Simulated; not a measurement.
Species: Ar. Configuration: [Ar] (the NIST ground configuration).

Method: Dirac Kohn-Sham, exchange-only LDA, spin-unpolarised, spherical densities, finite nucleus; Fermi nuclear charge, rms radius 3.4274 fm; computed with a radial shooting solver on a logarithmic mesh with Libxc functionals.

Energy parts (hartree):
part                   energy
total              -526.38715
kinetic             530.15818
electron-nucleus  -1260.33515
Hartree             231.68678
exchange            -27.89696

Orbitals (lengths in bohr, moments of r in powers of bohr):
1s1/2: occ. 2; eigenvalue (hartree) -114.2050; <1/r> 17.65; <r^4> 0.0002546; small-component weight 4.10e-03
2s1/2: occ. 2; eigenvalue (hartree) -10.81080; <1/r> 3.545; <r^4> 0.07562; small-component weight 6.56e-04
2p1/2: occ. 2; eigenvalue (hartree) -8.43557; <1/r> 3.469; <r^4> 0.06574; small-component weight 6.38e-04
2p3/2: occ. 4; eigenvalue (hartree) -8.35377; <1/r> 3.439; <r^4> 0.06721; small-component weight 6.33e-04
3s1/2: occ. 2; eigenvalue (hartree) -0.84117; <1/r> 0.9912; <r^4> 9.338; small-component weight 1.10e-04
3p1/2: occ. 2; eigenvalue (hartree) -0.33754; <1/r> 0.8300; <r^4> 23.34; small-component weight 8.14e-05
3p3/2: occ. 4; eigenvalue (hartree) -0.33103; <1/r> 0.8236; <r^4> 24.05; small-component weight 8.05e-05

The highest occupied level is 3p3/2 at -9.008 eV. The electron density at the nucleus is 4303 e/bohr^3. Summed over all electrons, <r^2> = 26.74 bohr^2, which gives a Langevin (diamagnetic) susceptibility term of -21.2 x 10^-6 cm^3/mol.

The calculation behind this took 0.08 s of wall time on one thread (processor not recorded).
